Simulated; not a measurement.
Family: H-ended zinc-blende GaSb [110] rods of face-fused cages. All species are isolated molecules in the gas phase. Each species was relaxed from one start; no search for lower structures was made at this level. In the def2 sets, heavy atoms carry core potentials.

Method: PBE-D3(BJ)/def2-SVP run with an electronic-structure code.

```csv
species,vertical ionisation energy (Delta-SCF) (eV),HOMO (eV),dipole moment (D)
Ga7Sb7H20 rod of 2 cages,7.49,-5.79,___
Ga11Sb11H28 rod of 4 cages,6.73,-5.29,___
Ga15Sb15H36 rod of 6 cages,6.27,-4.98,29.55
Ga19Sb19H44 rod of 8 cages,–,-4.74,42.03
```

Some entries are withheld; supply them.


- Ga7Sb7H20 rod of 2 cages, dipole moment (D): 9.10
- Ga11Sb11H28 rod of 4 cages, dipole moment (D): 18.65
